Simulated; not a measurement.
Ac51+, configuration [Ar] 3d10 4p6 4d2 5d2 (not the ground configuration).

Calculated with a radial shooting solver on a logarithmic mesh with Libxc functionals: scalar-relativistic Kohn-Sham, r2SCAN, spin-unpolarised, spherical densities, finite nucleus; meta-GGA in the generalised Kohn-Sham scheme; Fermi nuclear charge, rms radius 5.6697 fm.

Energy parts (hartree):
part                       energy
total                 -23656.9834
kinetic                27717.1456
electron-nucleus      -55576.1828
Hartree                 4533.2214
exchange-correlation    -331.1676

Orbitals (lengths in bohr, moments of r in powers of bohr; <r^-3> diverges for s and p1/2; r(max) is where P^2 peaks):
| orbital | occ. | eigenvalue (hartree) | <r^-3> | r(max) | <r^4> |
|---|---|---|---|---|---|
| 1s | 2 | -4037.935 | - | 0.008615 | 2.335e-07 |
| 2s | 2 | -828.7422 | - | 0.05076 | 0.00003232 |
| 2p | 6 | -712.3872 | 41410 | 0.04300 | 0.00002847 |
| 3s | 2 | -278.9639 | - | 0.1425 | 0.001077 |
| 3p | 6 | -245.9848 | 10280 | 0.1441 | 0.001228 |
| 3d | 10 | -216.7404 | 1176 | 0.1175 | 0.0009173 |
| 4s | 0 | -130.0445 | - | 0.3029 | 0.01564 |
| 4p | 6 | -117.8333 | 3458 | 0.3162 | 0.01888 |
| 4d | 2 | -106.1823 | 392.3 | 0.3098 | 0.01921 |
| 4f | 0 | -95.93134 | 99.44 | 0.2532 | 0.01378 |
| 5p | 0 | -68.80080 | 1513 | 0.5677 | 0.1531 |
| 5d | 2 | -63.35533 | 175.2 | 0.5785 | 0.1688 |
| 6d | 0 | -42.24329 | 96.25 | 0.9210 | 0.8972 |

The highest occupied level is 5d at -1724.0 eV. The configuration is held as typed, so some empty levels lie below it. Summed over all electrons, <r^2> = 2.116 bohr^2, which gives a Langevin (diamagnetic) susceptibility term of -1.68 x 10^-6 cm^3/mol.

Cost: the run behind this took 0.1 s (wall time) on one thread (processor not recorded).
